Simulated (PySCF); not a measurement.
ThO2: from structure and modes to constants

All numbers come from B3LYP/[Th Stuttgart RSC 1997 with ECP60, O def2-TZVP], scalar-relativistic core potentials, density fitting, no spin–orbit coupling, PySCF.

The singlet minimum has C2v symmetry. Masses (u): Th 232.03805, O 15.99492.

```xyz
3
charge 0 multiplicity 1, angstrom
Th    0.0000    0.0000   -0.1211
O     1.6355    0.0000    0.8499
O    -1.6355    0.0000    0.8499
```

Harmonic wavenumbers (cm⁻¹): 153.7 (a1, ×1), 767.1 (b2, ×1), 819.7 (a1, ×1).

Find the principal moments of inertia and the rotational constants. What kind of rotor is it?

About the centre of mass I = 26.507, 85.569, 112.08 u Å². With B = 16.8576/I this gives 0.636, 0.197, 0.1504 cm⁻¹. The molecule is an asymmetric top with κ = -0.81.

Find the vibrational entropy and heat capacity at 298.15 K.

With u = 1.43878 ω/T, each mode gives S = R[u/(eᵘ−1) − ln(1−e⁻ᵘ)] and C = R u² eᵘ/(eᵘ−1)².
```tsv
ω (cm⁻¹)	u	S (J/(mol K))	C (J/(mol K))
153.7	0.742	10.99	7.94
767.1	3.702	0.99	2.96
819.7	3.955	0.80	2.59
```
The sums over all modes are S = 12.8 and C = 13.5 J/(mol K); the softest mode gives 86 % of the entropy.

Give the standard entropy (298.15 K, 1 bar) by its translational, rotational, vibrational and spin parts, and Cp.

Sackur–Tetrode with M = 264.03 u gives 178.4; rotation with symmetry number 2 gives 94.5; vibration 12.8; spin R ln 1 = 0.0. The total is 285.7 J/(mol K), and Cp = 4 R + 13.5 = 46.7 J/(mol K).

Only a few start shapes were tried, so a lower isomer may exist. No spin–orbit coupling is included, which matters more the heavier the element.

Timing: the PySCF run behind this (3 atoms in its input) took 47 s (wall time) on 4 threads of Arm Neoverse V2. The host was shared, so the time is rough.
